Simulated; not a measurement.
Total energies of InMe2Ph (C₈H₁₁In) from the program at PBE0-D4/def2-TZVP, gas phase (1 Eh = 27.2114 eV = 2625.5 kJ/mol). The reference geometry is relaxed at PBE-D4/def2-SVP.

```tsv
atom	x (Å)	y (Å)	z (Å)
In1	1.321	0.526	-0.816
C2	1.229	0.606	-3.000
H3	0.294	0.153	-3.382
H4	2.095	0.074	-3.442
H5	1.274	1.662	-3.334
C6	3.087	1.111	0.336
H7	2.877	1.115	1.423
H8	3.429	2.120	0.030
H9	3.913	0.398	0.137
C10	-0.436	-0.174	0.269
C11	-0.456	-0.206	1.682
C12	-1.587	-0.654	2.385
C13	-2.724	-1.083	1.681
C14	-2.726	-1.061	0.277
C15	-1.592	-0.608	-0.418
H16	0.427	0.126	2.254
H17	-1.582	-0.671	3.486
H18	-3.611	-1.437	2.229
H19	-3.616	-1.397	-0.277
H20	-1.615	-0.599	-1.521
```

```json
{"state": "charge 0 singlet", "geometry": "reference", "energy (Eh)": "-501.33026"}
{"state": "charge 1 doublet", "geometry": "reference", "energy (Eh)": "-501.01378"}
{"state": "free In atom (doublet)", "geometry": "–", "energy (Eh)": "-190.11398"}
{"state": "free C atom (triplet)", "geometry": "–", "energy (Eh)": "-37.80537"}
{"state": "free H atom (doublet)", "geometry": "–", "energy (Eh)": "-0.50104"}
```

In the def2 sets In takes a core potential; there is no spin–orbit coupling.

Problem. Work out the vertical ionisation energy to the doublet.

Solution. E(charge 1 doublet) − E(charge 0 singlet) = -501.01378 − (-501.33026) = 0.31648 Eh = 8.61 eV. For comparison, −ε of the highest occupied level is 7.06 eV at this level, 1.55 eV less.

Problem. What is the binding energy per atom against free atoms?

Solution. Atoms: 1 × (-190.11398) + 8 × (-37.80537) + 11 × (-0.50104) = -498.06838 Eh. Binding: -498.06838 − (-501.33026) = 3.26188 Eh = 88.76 eV, or 4.44 eV for each of 20 atoms (no zero-point energy, no counterpoise term).

Of two timed runs behind this (PBE0-D4/def2-TZVP single point; inputs of 20 atoms), the shorter needed 11 s of wall time and the longer 7 min, on 4 threads of Arm Neoverse V2. Launch command: `dft run in.yaml --threads 4 --pin off --events-out ev --progress --plain --max-ram 6963MiB`. The hosts were shared, and the program was a development build.
